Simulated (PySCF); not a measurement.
# Electron correlation in Sr⁻ (strontium, charge -1)

[Kr] 4d1 5s2, 2D determinant. Calculation: PySCF 2.14, in aug-cc-pwCVTZ-X2C; the spin-free X2C one-electron Hamiltonian (Gaussian nucleus). Frozen: [Ar] 3d10; 11 electrons correlated.

```csv
level,correlation energy (mhartree)
CCSD,-245.16
(T),-9.51
CCSD(T),-254.67
```

Diagnostics: T1 = 0.058, D1 = 0.2612, largest double amplitude 0.079.

Is a single reference adequate?

Not fully. The configuration of this anion was assumed by filling the next shell in order. It is not the known or likely ground configuration (Ca⁻, Sr⁻ and Ba⁻, for instance, bind a p electron), so these values are not the electron affinity of the element. T1 exceeds 0.03, a sign that the reference determinant is poor.
